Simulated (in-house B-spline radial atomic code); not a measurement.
Radial electron density of neutral californium, [Rn] 5f10 7s2. Computed with a radial B-spline atomic code at the basis-set limit: Dirac-Kohn-Sham wB97X, spherical fractional occupations, Fermi nucleus of rms radius 5.84348 fm.

Caution: exact exchange at fractional occupations of open shells leaves self-interaction of up to several eV.

Columns: r (bohr), 4πr²n(r) (electrons per bohr), bar.

```
0.000259    5.271 #
0.000328    7.418 ##
0.000415    10.32 ##
0.000526    14.25 ###
0.000667    19.51 ####
0.000845     26.4 ######
 0.00107    35.33 ########
 0.00136    46.83 ###########
 0.00172    60.75 ##############
 0.00218    77.44 ##################
 0.00276    96.23 ######################
 0.00349    115.9 ##########################
 0.00443    134.8 ###############################
 0.00561    149.6 ##################################
 0.00711    157.4 ####################################
 0.00901    156.4 ####################################
  0.0114    148.3 ##################################
  0.0145      139 ################################
  0.0183    138.6 ################################
  0.0232    153.3 ###################################
  0.0294    177.6 #########################################
  0.0373    192.5 ############################################
  0.0472    182.7 ##########################################
  0.0598    160.9 #####################################
  0.0758    160.9 #####################################
  0.0961    184.5 ##########################################
   0.122    182.8 ##########################################
   0.154    142.1 ################################
   0.195    122.1 ############################
   0.248    139.5 ################################
   0.314    124.8 #############################
   0.398    75.14 #################
   0.504    50.27 ###########
   0.638    46.97 ###########
   0.809    36.64 ########
    1.02    24.13 ######
     1.3    15.55 ####
    1.65    9.101 ##
    2.08    4.409 #
    2.64    1.918 
    3.35   0.9882 
    4.24   0.5706 
    5.37   0.2745 
    6.81  0.08316 
    8.63  0.01321 
    10.9 0.001102 
    13.8 4.084e-05
```

On this grid the curve has 4 maxima, near 0.00711, 0.0373, 0.0961, 0.248 bohr.

The 5f5/2 radial function P(r) = rR(r), positive near the nucleus, with its small component Q(r) (sign convention: Q ≈ (P' + κP/r)/2c):

```json
{"r (bohr)": "0.0183", "P": "0.001849", "Q": "0.002082"}
{"r (bohr)": "0.0294", "P": "0.008741", "Q": "0.006241"}
{"r (bohr)": "0.0472", "P": "0.03667", "Q": "0.01594"}
{"r (bohr)": "0.0758", "P": "0.1269", "Q": "0.03195"}
{"r (bohr)": "0.122", "P": "0.3258", "Q": "0.04388"}
{"r (bohr)": "0.195", "P": "0.513", "Q": "0.03101"}
{"r (bohr)": "0.314", "P": "0.2804", "Q": "-0.003959"}
{"r (bohr)": "0.504", "P": "-0.4832", "Q": "-0.02285"}
{"r (bohr)": "0.809", "P": "-0.9914", "Q": "-0.01446"}
{"r (bohr)": "1.3", "P": "-0.7775", "Q": "-0.004061"}
{"r (bohr)": "2.08", "P": "-0.3641", "Q": "-0.0006198"}
{"r (bohr)": "3.35", "P": "-0.1157", "Q": "-2.471e-05"}
{"r (bohr)": "5.37", "P": "-0.0247", "Q": "1.356e-05"}
{"r (bohr)": "8.63", "P": "-0.002476", "Q": "3.168e-06"}
```

The calculation behind this took 21 s on one thread (processor not recorded).
